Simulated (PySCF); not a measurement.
Numbering as in the mapped SMILES `[CH2:1]=[CH:2][CH2:3][NH:4][SiH3:5]`. Each H is labelled by its parent atom. Ha(C1) is cis to C3; Hb(C1) is trans to C3.

Geometry: PBE0-D3(BJ)/def2-SVP; GIAO shifts from PySCF, gas phase, non-relativistic, averaged over equivalent atoms.

At PBE0/def2-SVP (119 basis functions, 8.9 s wall time on 1 thread of an Arm Neoverse V2, shared host):
```json
{"atoms": "C2", "δ (ppm)": "140.7"}
{"atoms": "C1", "δ (ppm)": "114.9"}
{"atoms": "C3", "δ (ppm)": "48.6"}
{"atoms": "N4", "δ (ppm)": "17.6"}
{"atoms": "Si5", "δ (ppm)": "-57.0"}
{"atoms": "H(C2)", "δ (ppm)": "5.94"}
{"atoms": "Ha(C1)", "δ (ppm)": "5.17"}
{"atoms": "Hb(C1)", "δ (ppm)": "4.95"}
{"atoms": "H(Si5)", "δ (ppm)": "4.66"}
{"atoms": "H(C3)", "δ (ppm)": "3.15"}
{"atoms": "H(N4)", "δ (ppm)": "-0.69"}
```

Scale: ¹³C (σ = 193.72 ppm), ²⁹Si (σ = 407.17 ppm), ¹H (σ = 31.34 ppm) vs TMS; ¹⁵N (σ = 269.84 ppm) against NH3 (reference shieldings calculated alike).

Q: Predict the values at BHandHLYP/pcSseg-1 on the same geometry.

A: 
```
 atoms  δ at BHandHLYP/pcSseg-1  change
    C2                    152.1   +11.4
    C1                    122.6    +7.7
    C3                     50.1    +1.5
    N4                     20.6    +3.0
   Si5                    -54.4    +2.6
 H(C2)                     6.08   +0.14
Ha(C1)                     5.30   +0.13
Hb(C1)                     5.12   +0.17
H(Si5)                     4.39   -0.27
 H(C3)                     3.20   +0.05
 H(N4)                    -0.49   +0.20
```

δ = σ(ref) − σ, references computed at the same level: TMS for ¹³C (183.98 ppm), ²⁹Si (358.43 ppm), ¹H (31.44 ppm); ¹⁵N (265.03 ppm) vs NH3.

The largest change is at C2 (alkene CH). Cost: 137 basis functions, 7.3 s wall time on 1 thread of an Arm Neoverse V2, shared host. The order of the carbon signals is the same at both levels.

Experimental scales use liquid or dissolved standards, which lie at an offset from isolated NH3 (liquid NH3: subtract about 20 ppm).
